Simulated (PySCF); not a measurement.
**How methods differ on the ionisation energy of Th⁸⁰⁺**

Th⁸⁰⁺ [Ne] (1S) → Th⁸¹⁺ [He] 2s2 2p5 (2P), as a difference of total energies. Calculation: PySCF 2.14, in an uncontracted even-tempered set (18 s from 66 bohr⁻², ratio 2.2; 13 p from 86 bohr⁻², ratio 2.2; 5 d from 330 bohr⁻², ratio 2.4; 5 f from 500 bohr⁻², ratio 2.4; 4 g from 750 bohr⁻², ratio 2.4); the spin-free X2C one-electron Hamiltonian (Gaussian nucleus). Correlated levels: nothing frozen; virtual orbitals above 40 to 60 times the deepest correlated orbital energy dropped. The calculations carry no spin-orbit coupling.

| method | ionisation energy (eV) |
| --- | --- |
| UHF | 25113.6 |
| MP2 (all electrons) | 25115.7 |
| SCS-MP2 (all electrons) | 25115.5 |
| CCSD (all electrons) | 25115.7 |
| CCSD(T) (all electrons) | 25115.7 |

Problem. How much does correlation contribute at CCSD(T) (all electrons)?

Solution. 25115.7 − (25113.6) = 2.1 eV, measured against UHF.

For this ion Breit and QED terms and the two-electron picture change, all absent here, outweigh the differences among the correlated methods.

The reference lies between the lowest fine-structure levels, while these numbers refer to the centres of the terms.

For comparison: 24060 ± 150 eV (theoretical estimate listed by NIST; NIST Atomic Spectra Database, ionization energies).
